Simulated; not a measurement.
The numbers below are computed, except where a source is named.
Sg V, configuration [Hg] 5f14 6p5.5 6d2 7p0.5 (fractional occupations, a model configuration).

Level of theory: Dirac Kohn-Sham, PBEsol, spin-unpolarised, spherical densities, finite nucleus; open shells fill j = l - 1/2 first; Fermi nuclear charge, rms radius 5.97 fm (estimated from 0.836 A^(1/3) + 0.57 fm) (a radial shooting solver on a logarithmic mesh with Libxc functionals).

Energy parts (eV):
part                       energy
total                 -1108385.59
kinetic                1494762.14
electron-nucleus      -2984779.50
Hartree                 398450.31
exchange-correlation    -16818.55

Orbitals (lengths in bohr, moments of r in powers of bohr; r(90%) holds 90 % of the orbital's charge):
orbital  occ.  eigenvalue (eV)  r(90%)      <r>       <r^4>
1s1/2       2        -165109.6  0.0205  0.01088   8.835e-08
2s1/2       2        -32705.48  0.0718  0.04471  0.00001102
2p1/2       2        -31777.60  0.0611  0.03523   5.927e-06
2p3/2       4        -23810.97  0.0775  0.04757  0.00001509
3s1/2       2        -8648.948   0.175   0.1176   0.0003934
3p1/2       2        -8204.472   0.167   0.1093   0.0003219
3p3/2       4        -6302.879   0.197   0.1313   0.0006323
3d3/2       4        -5604.982   0.175   0.1122   0.0003853
3d5/2       6        -5258.187   0.183   0.1184   0.0004607
4s1/2       2        -2415.844   0.363   0.2529    0.007502
4p1/2       2        -2203.137   0.361   0.2489    0.007328
4p3/2       4        -1673.574   0.418   0.2899     0.01319
4d3/2       4        -1340.133   0.417   0.2821     0.01280
4d5/2       6        -1249.852   0.432   0.2934     0.01484
4f5/2       6        -810.6999   0.418   0.2738     0.01285
4f7/2       8        -784.7909   0.426   0.2791     0.01377
5s1/2       2        -618.1094   0.714   0.5066      0.1149
5p1/2       2        -526.4060   0.735   0.5179      0.1287
5p3/2       4        -381.7352   0.854   0.6018      0.2344
5d3/2       4        -247.8465   0.936   0.6468      0.3346
5d5/2       6        -226.8264   0.976   0.6739      0.3950
6s1/2       2        -132.8229    1.52    1.078       2.378
6p1/2       2        -102.8223    1.67    1.170       3.394
6p3/2     3.5         -76.7461    2.00    1.402       7.001
5f5/2       6         -74.3987    1.30   0.8463       1.284
5f7/2       8         -70.6610    1.34   0.8687       1.438
6d3/2       2         -42.9561    2.65    1.811       21.04
6d5/2       0         -40.7324    2.77    1.897       25.15
7s1/2       0         -40.3312    3.39    2.415       58.07
7p1/2     0.5         -32.5974    3.84    2.724       94.77
7p3/2       0         -27.7776    4.41    3.143       165.6
6f5/2       0         -17.8009    5.05    3.449       270.7
6f7/2       0         -17.6527    5.11    3.492       282.7

The highest occupied level is 7p1/2 at -32.597 eV. The configuration is held as typed, so some empty levels lie below it. Summed over all electrons, <r^2> = 48.07 bohr^2, which gives a Langevin (diamagnetic) susceptibility term of -38.1 x 10^-6 cm^3/mol. The electron density at the nucleus is 2.049e+07 e/bohr^3. The density falls to 0.001 e/bohr^3 at r = 3.64 bohr.

Timing: the run behind this needed 0.33 s of wall time on one thread (processor not recorded).
